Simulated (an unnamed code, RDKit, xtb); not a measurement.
System: C₂H₆Cl₂Sn, charge 0, multiplicity 1. SMILES: [CH3][Sn]([CH3])([Cl])[Cl]

Atoms: C1, Sn2, C3, Cl4, Cl5, H6, H7, H8, H9, H10, H11. Bonds: C1-Sn2, C1-H6, C1-H7, C1-H8, Sn2-C3, Sn2-Cl4, Sn2-Cl5, C3-H9, C3-H10, C3-H11.

Optimised bond lengths (Å) and angles (degrees) at several levels: UFF with RDKit; GFN1-xTB with xtb; HF/def2-TZVP with the unnamed code; SVWN5/def2-TZVP with the unnamed code; PBE/def2-TZVP with the unnamed code.

```tsv
coordinate	UFF	GFN1-xTB	HF/def2-TZVP	SVWN5/def2-TZVP	PBE/def2-TZVP
C1-Sn2	2.142	2.175	2.128	2.106	[?]
C1-H6	1.109	1.082	1.082	1.099	[?]
C1-H7	1.109	1.082	1.081	1.098	[?]
Sn2-C3	2.142	2.175	2.128	2.106	[?]
Sn2-Cl4	2.354	2.334	2.339	2.326	[?]
Sn2-C1-H6	109.4	108.6	109.9	109.5	[?]
Sn2-C1-H7	109.4	109.2	108.9	107.7	[?]
```

Task: What belongs in the gaps?

Result: 
- C1-Sn2, PBE/def2-TZVP: 2.147
- C1-H6, PBE/def2-TZVP: 1.097
- C1-H7, PBE/def2-TZVP: 1.096
- Sn2-C3, PBE/def2-TZVP: 2.147
- Sn2-Cl4, PBE/def2-TZVP: 2.362
- Sn2-C1-H6, PBE/def2-TZVP: 109.2
- Sn2-C1-H7, PBE/def2-TZVP: 108.0
